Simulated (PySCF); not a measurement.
# NQR parameters of InMe2(k2-BH4)

Geometry:
```json
{"atom": "In1", "x (Å)": "0.252", "y (Å)": "-0.204", "z (Å)": "0.167"}
{"atom": "C2", "x (Å)": "-0.343", "y (Å)": "-0.669", "z (Å)": "2.176"}
{"atom": "H3", "x (Å)": "-0.338", "y (Å)": "-1.756", "z (Å)": "2.338"}
{"atom": "H4", "x (Å)": "-1.354", "y (Å)": "-0.279", "z (Å)": "2.353"}
{"atom": "H5", "x (Å)": "0.353", "y (Å)": "-0.208", "z (Å)": "2.893"}
{"atom": "C6", "x (Å)": "1.920", "y (Å)": "-0.554", "z (Å)": "-1.137"}
{"atom": "H7", "x (Å)": "1.709", "y (Å)": "-0.110", "z (Å)": "-2.120"}
{"atom": "H8", "x (Å)": "2.096", "y (Å)": "-1.633", "z (Å)": "-1.255"}
{"atom": "H9", "x (Å)": "2.830", "y (Å)": "-0.097", "z (Å)": "-0.721"}
{"atom": "B10", "x (Å)": "-1.459", "y (Å)": "1.117", "z (Å)": "-0.951"}
{"atom": "H11", "x (Å)": "-2.479", "y (Å)": "1.416", "z (Å)": "-0.365"}
{"atom": "H12", "x (Å)": "-1.300", "y (Å)": "1.479", "z (Å)": "-2.097"}
{"atom": "H13", "x (Å)": "-1.414", "y (Å)": "-0.167", "z (Å)": "-0.966"}
{"atom": "H14", "x (Å)": "-0.490", "y (Å)": "1.619", "z (Å)": "-0.272"}
```

Method: field gradients with picture change at PBE0/pcSseg-1 (x2c-TZVPall-2c with s functions decontracted on In), spin–orbit X2C-1e with SNSO screening, isolated molecule, finite nuclei, structure from PBE0-D3(BJ)/def2-SVP; PySCF 2.14.0.

Quadrupole moments (barn): 115In 0.77, 11B 0.04059.

(1) Give Vzz, the asymmetry η and eQq/h.

(2) What do the heavy atoms' gradients become without picture change?

Answers

(1) 
```json
{"nucleus": "115In", "atoms": "In1", "Vzz (au)": "4.952", "η": "0.98", "eQq/h (MHz)": "895.9"}
{"nucleus": "11B", "atoms": "B10", "Vzz (au)": "-0.185", "η": "0.41", "eQq/h (MHz)": "-1.76"}
```

(2) 
| atoms | with picture change | without |
| --- | --- | --- |
| In1 | 4.952 | 5.425 |

Vzz in au. Without picture change the untransformed operator acts on decoupled orbitals, whose amplitude near the nucleus is too large.

Time and hardware: the PySCF run behind this (14 atoms in its input) took 98 s (wall time) on one thread of Arm Neoverse V2, with a peak memory of 1.3 GiB. The host was shared with other jobs.
